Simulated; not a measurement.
Consider the ligand exchange at a B–C bond: `BCB(B)F` + `CS[SiH2]O` → `BO[SiH2]SC` + `BB(C)F`.

Gas-phase electronic energies from the program, PBE0-D4/def2-TZVP geometries. CCSD(T)/CBS is the MP2 limit (def2-TZVPP, def2-QZVPP) plus CCSD(T) − MP2 in def2-TZVPP, frozen cores. Functionals use def2-TZVPP. Each species was taken in one conformer, which may not be the lowest.

CCSD(T)/CBS gives -28.4 kcal/mol.

Another level gave -29.2 kcal/mol. Which?
A. PBE/def2-TZVPP
B. SCS-MP2/def2-TZVPP
C. r2SCAN-D4/def2-TZVPP
D. HF/def2-TZVPP

B. SCS-MP2/def2-TZVPP -29.2, r2SCAN-D4 -27.8, HF/def2-TZVPP -31.2, PBE -26.8 kcal/mol.

Largest T1 diagnostic among the species: 0.013.

In def2-TZVPP, CCSD(T) changes the Hartree–Fock value by +2.4 kcal/mol (the triples alone add +0.2 kcal/mol) and MP2 changes it by +2.6 kcal/mol.

CCSD(T)/CBS has its own doubt, a few kJ/mol and more with outer-core shells, so smaller differences from it don't rank the levels.

Wall-clock times of runs on species here: CCSD(T)/def2-TZVPP single point (4 runs), 40 s to 9.5 min each. They ran on 2 to 4 threads of various AMD EPYC and Arm Neoverse processors. Shared hosts; development build.
